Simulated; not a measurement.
**Which method gave which barrier?**

Saddle point of C$_{2}$H$_{10}$AlN, closed shell (CH₅Al ([CH3][AlH2]) + CH₅N ([CH3][NH2]) → CH₆AlN ([CH3][NH][AlH2]) + CH₄; bonds formed: C2–H5; dative contacts that become bonds: Al1–N6; bonds broken: Al1–C2, H5–N6), PBE0-D4/def2-TZVP structure:

```
14
angstrom
Al -0.5336 -0.9083 0.8590
C -0.7507 1.2439 1.0914
H -1.8249 -1.4296 0.0942
H -0.0496 -1.4761 2.2614
H 0.2399 0.6110 0.3202
N 0.9003 -0.4143 -0.2949
C 0.8001 -0.4280 -1.7441
H -1.5765 0.9136 1.7443
H -1.2167 1.8748 0.3316
H -0.1060 1.8531 1.7285
H 1.8486 -0.5605 0.0247
H -0.2109 -0.1338 -2.0384
H 0.9820 -1.4212 -2.1689
H 1.4980 0.2752 -2.2090
```

Program: an electronic-structure code. Basis: def2-TZVPP, with def2-QZVPP for the basis limit. Cores are frozen in the correlated methods. Extrapolation: Hartree–Fock as exp(−7.88 √X), correlation as X^−2.97. Four methods, as single points on the PBE0-D4 structures, gave these electronic barriers from the start structure: 25.18, 32.61, 34.56, 47.01 kcal/mol.

Problem. The methods were, in alphabetical order, HF, MP2, PBE0-D4, SPW92. Which gave which? (A judgement: the text doesn't fix the answer.)

Solution. By the calculation: SPW92 25.18; PBE0-D4 32.61; MP2 34.56; HF 47.01 kcal/mol. For comparison, CCSD(T) at an estimated basis limit (MP2 extrapolated from triple and quadruple zeta, plus CCSD(T) − MP2 in triple zeta) gives 35.83 kcal/mol.

No T1 diagnostic of these runs exceeds 0.012.

The step is the kind of exchange with an N–H group that builds nitride films in atomic layer and chemical vapour deposition.

Labels in which every atom is bracketed show which atoms are joined, not bond orders.

For scale, one of the runs: CCSD(T)/def2-TZVPP, 275 basis functions, launched by `dft run in.yaml --threads 4 --pin off --events-out ev --progress --plain --max-ram 9574MiB`. Hardware: 4 CPU threads of an Arm Neoverse V2, shared host. Wall time 2.6 min; peak host memory 7.4 GiB.
